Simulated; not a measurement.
C₄H₁₆P₂Pt⁻, that is trans-PtH2(PMe2H)2 with one electron more. Total charge -1; doublet. Geometry PBE0-D4/def2-SVP, that of the neutral singlet; atoms count from 1.

| atom | x (Å) | y (Å) | z (Å) |
| --- | --- | --- | --- |
| Pt1 | 0.032 | 0.008 | 0.018 |
| H2 | 0.594 | -1.323 | -0.791 |
| P3 | 0.763 | 1.200 | -1.765 |
| C4 | 2.558 | 1.081 | -2.094 |
| C5 | -0.007 | 0.753 | -3.363 |
| H6 | 0.586 | 2.610 | -1.772 |
| H7 | 3.111 | 1.440 | -1.215 |
| H8 | 2.849 | 1.669 | -2.978 |
| H9 | 2.808 | 0.021 | -2.248 |
| H10 | 0.180 | -0.315 | -3.546 |
| H11 | -1.094 | 0.904 | -3.294 |
| H12 | 0.396 | 1.355 | -4.191 |
| H13 | -0.529 | 1.339 | 0.826 |
| P14 | -0.715 | -1.190 | 1.790 |
| C15 | -0.066 | -0.677 | 3.420 |
| C16 | -2.531 | -1.167 | 2.013 |
| H17 | -0.461 | -2.587 | 1.833 |
| H18 | 1.030 | -0.763 | 3.416 |
| H19 | -0.480 | -1.290 | 4.235 |
| H20 | -0.326 | 0.381 | 3.574 |
| H21 | -2.849 | -0.121 | 2.129 |
| H22 | -3.010 | -1.574 | 1.112 |
| H23 | -2.840 | -1.753 | 2.891 |

In the def2 sets Pt takes a core potential; there is no spin–orbit coupling. The highest occupied level of the charge -1 doublet lies above zero (up to 1.48 eV). By energy differences it is unbound by 0.47 eV (vertical, to the charge 0 singlet, at PBE0-D4/def2-TZVPD) and held by the finite basis.

(1) Estimate the Mulliken populations from the PBE0/def2-TZVPD orbitals of the program.

(2) Where does the spin sit?

(3) And the Mayer bond orders between bonded heavy atoms (over 0.3)?

## Answers

(1) 
| atom | charge (e) | spin (α − β) | d electrons |
| --- | --- | --- | --- |
| Pt1 | -0.59 | 0.29 | 8.55 |
| H2 | -0.28 | 0.00 | – |
| P3 | 0.02 | 0.23 | – |
| C4 | -0.63 | 0.02 | – |
| C5 | -0.65 | 0.04 | – |
| H6 | 0.02 | 0.06 | – |
| H7 | 0.20 | 0.03 | – |
| H8 | 0.22 | 0.02 | – |
| H9 | 0.22 | -0.04 | – |
| H10 | 0.23 | -0.05 | – |
| H11 | 0.21 | 0.02 | – |
| H12 | 0.22 | 0.02 | – |
| H13 | -0.28 | 0.00 | – |
| P14 | 0.02 | 0.23 | – |
| C15 | -0.65 | 0.03 | – |
| C16 | -0.64 | 0.03 | – |
| H17 | 0.02 | 0.06 | – |
| H18 | 0.21 | 0.02 | – |
| H19 | 0.22 | 0.03 | – |
| H20 | 0.24 | -0.05 | – |
| H21 | 0.22 | -0.03 | – |
| H22 | 0.20 | 0.03 | – |
| H23 | 0.23 | 0.01 | – |
Mulliken values and Mayer orders depend strongly on the basis. With diffuse functions, as here, like atoms can get unlike values, and bond orders can come out too low or too high.

(2) Summed by element: Pt 0.29, H 0.12, P 0.47, C 0.13, of 1 unpaired in all. Largest on single atoms: Pt1 0.29, P14 0.23, P3 0.23.

(3) Pt1–P3 0.85 (2.27 Å); Pt1–P14 0.85 (2.27 Å); P3–C4 0.91 (1.83 Å); P3–C5 0.92 (1.83 Å); P14–C15 0.92 (1.83 Å); P14–C16 0.91 (1.83 Å). Values over 0.3 also appear between atoms too far apart for a bond (P3–P14 0.32 at 4.53 Å); they arise where an orbital or an unpaired electron spreads over both atoms.
